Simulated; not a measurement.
System: C3H, net charge 1, singlet state. It need not be the lowest isomer of its formula. SMILES: [C][C][CH+]

Atoms: H1, C2, C3, C4. Bonds: H1-C2, C2-C3, C3-C4.

Optimised bond lengths (Å) and angles (degrees) at several levels: HF/def2-TZVP with the program; SVWN5/def2-TZVP with the program; PBE/def2-TZVP with the program; r2SCAN/def2-TZVP with the program; PBE0/def2-TZVP with the program; wB97X-V/def2-TZVP with the program; MP2/def2-TZVP with the program.

| coordinate | HF/def2-TZVP | SVWN5/def2-TZVP | PBE/def2-TZVP | r2SCAN/def2-TZVP | PBE0/def2-TZVP | wB97X-V/def2-TZVP | MP2/def2-TZVP |
|---|---|---|---|---|---|---|---|
| H1-C2 | 1.071 | 1.096 | 1.090 | 1.082 | 1.083 | 1.084 | 1.083 |
| C2-C3 | 1.204 | 1.236 | 1.242 | 1.233 | 1.228 | 1.224 | 1.249 |
| C3-C4 | 1.332 | 1.340 | 1.351 | 1.342 | 1.339 | 1.339 | 1.336 |
| H1-C2-C3 | 180.0 | 180.0 | 180.0 | 180.0 | 180.0 | 180.0 | 180.0 |
| C2-C3-C4 | 180.0 | 180.0 | 180.0 | 180.0 | 180.0 | 180.0 | 180.0 |
